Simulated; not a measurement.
Pa2+, configuration [Rn] 5f1.5 6d1 7s0.5 (fractional occupations, a model configuration). All-electron calculation, Dirac Kohn-Sham, BLYP, spin-unpolarised, spherical densities, finite nucleus; open shells are shared between the two j in proportion to 2j + 1; Fermi nuclear charge, rms radius 5.6995 fm. Program: a radial shooting solver on a logarithmic mesh with Libxc functionals.

Spin-orbit splittings of the eigenvalues, e(l+1/2) - e(l-1/2), with zeta = 2 splitting/(2l+1) and mean radii in bohr:

shell  occ.  splitting (eV)  zeta (eV)  <r> j=l-1/2  <r> j=l+1/2
2p        6            3626       2417      0.04660      0.05669
3p        6           832.9      555.3       0.1406       0.1588
3d       10           170.0      68.01       0.1370       0.1424
4p        6           215.9      143.9       0.3242       0.3605
4d       10           39.84      15.94       0.3579       0.3688
4f       14           10.27      2.934       0.3597       0.3651
5p        6           50.35      33.57       0.7113       0.7904
5d       10           7.442      2.977       0.8901       0.9184
5f      1.5          0.7647     0.2185        1.477        1.515
6p        6           8.500      5.667        1.674        1.895
6d        1          0.6864     0.2746        2.689        2.790

Time and hardware: the calculation behind this took 0.23 s of wall time on one thread (processor not recorded).
